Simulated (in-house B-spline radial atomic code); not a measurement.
## Ionising Md46+ with different functionals

Computed with a radial B-spline atomic code at the basis-set limit: scalar-relativistic (spin-free X2C) Hamiltonian, Fermi nucleus of rms radius 5.89206 fm, spin-polarised at highest spin, spherical fractional occupations for the functionals. The ionisation energy is the difference of two self-consistent energies, [Kr] 4d10 4f9 → [Kr] 4d10 4f8, without Breit or QED terms; ε is the level of the shell that loses the electron (its least bound occupied spin orbital). There is no spin-orbit coupling in this Hamiltonian.

Hybrids are left out here: with spherical fractional occupations of an open shell their exact exchange keeps a self-interaction that integer-occupation calculations don't have.

```tsv
method	rung	ΔSCF (eV)	-ε(4f) (eV)
LDA exchange-only	LDA	2386.2	2346.4
PW91	GGA	2389.5	2349.7
SCAN	meta-GGA	2387.3	2348.0
r2SCAN	meta-GGA	2387.3	2347.9
TPSS	meta-GGA	2388.0	2348.3
M06-L	meta-GGA	2388.3	2348.9
```

Problem. How do they compare with the NIST value?

Solution. NIST lists 2290 eV ± 120 (tabulated theory, ground level to ground level). Errors run from +96.2 to +99.5 eV; all lie within about twice that uncertainty, so the table can't rank the methods.

Time and hardware: 6 timed runs behind this took 0.23 to 3 s of wall time each (median 0.43 s), on one thread (processor not recorded).
